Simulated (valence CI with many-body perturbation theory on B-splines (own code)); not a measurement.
Ac VII: key properties

Method: relativistic CI+MBPT: five valence electrons over a frozen Dirac-Fock core [Xe] 4f14 5d10, a basis of 9 s, 9 p, 8 d, 6 f, 3 g, 1 h functions for each j, with the one-electron correlation potential Σ1, the two-electron term Σ2, the three-electron term Σ3, Breit, model QED; selected CI, second order for the rest, scaled by the run's own slope (own B-spline code, finite nucleus).

With an open or low-lying f shell, different configurations can be misplaced against each other by up to about 5,000 cm⁻¹. No measured levels were compared; by estimate levels hold to about 250 cm⁻¹ or 0.2 % of their energy and the worst to 1 %, as in measured heavy ions of charge 2 to 7; those with d or f electrons hold less well. Core correlation moves these levels by up to 12000 cm⁻¹, and in measured spectra 5 to 20 % of such shifts remained as error; rates that hang on mixing are uncertain with them. Among the levels kept, up to 470 cm⁻¹ of a level comes from second order outside the variational space, and about a tenth of that is noise between levels of different J, which matters for small intervals.

Levels are named by their leading jj configuration (3d3/2^4 stands for four electrons in 3d with j = 3/2), which in mixed levels can hold well under half, so a name can repeat and another be missing.

Rates and lifetimes use the calculated energies. Strong lines usually hold to 10 to 20 %, long lifetimes can be off by a factor of two.

Task: What is the ground level?

Result: (6s^2 6p1/2^2 6p3/2) J=3/2, composition 41 % 6s²6p³ ²P° + 33 % 6s²6p³ ⁴S° + 24 % 6s²6p³ ²D°, g = 1.428.

Task: Among levels below 34.371 eV, which E1 lines absorb most strongly from the ground level?

Result: to (6s^2 6p1/2 6p3/2 6d3/2) J=5/2 at 38.58 nm, f = 1.12; to (6s^2 6p1/2 6p3/2 6d3/2) J=3/2 at 37.95 nm, f = 1.06; to (6s^2 6p1/2^2 6d5/2) J=5/2 at 49.47 nm, f = 0.597.

Task: What is the ionisation energy?

Result: 79.973 eV; NIST lists 79 ± 2 eV (theoretical).

Task: Where does the other parity begin?

Result: At (6s^2 6p1/2^2 6d3/2) J=3/2, 22.397 eV.

Task: How well does LS coupling describe the low levels?

Result: Among the lowest 20 levels the leading LS term, summed over configurations, holds 53 % on average. For single configurations the figures are 51 % in LS and 86 % in jj coupling. Terms mix most in the J = 5/2 level at 25.065 eV, where the leading one holds 24 %.

Task: Name the longest-lived excited levels whose lifetime is computed, and their main decay.

Result: (5f7/2 6s^2 6p1/2 6p3/2) J=11/2 at 25.368 eV lives 7.24 ms, mostly by E2 to (5f7/2 6s^2 6p1/2^2) J=7/2; (5f7/2 6s^2 6p1/2 6p3/2) J=9/2 at 24.565 eV lives 1.20 ms, mostly by M1 to (5f7/2 6s^2 6p1/2^2) J=7/2; (6s^2 6p1/2 6p3/2^2) J=5/2 at 8.087 eV lives 1.03 ms, mostly by M1 to (6s^2 6p1/2^2 6p3/2) J=3/2.

Task: What are the static dipole polarisabilities of the lowest levels?

Result: (6s^2 6p1/2^2 6p3/2) J=3/2 4.75 (tensor -0.025); (6s^2 6p1/2 6p3/2^2) J=3/2 5.25 (tensor 0.028); (6s^2 6p1/2 6p3/2^2) J=5/2 5.25 (tensor 0.023); (6s^2 6p1/2 6p3/2^2) J=1/2 5.31 bohr³, of which the core gives 0.931.

Cost: the run behind this took 12 min on one thread of Intel Xeon at 2.3 GHz. The host was shared with other jobs.
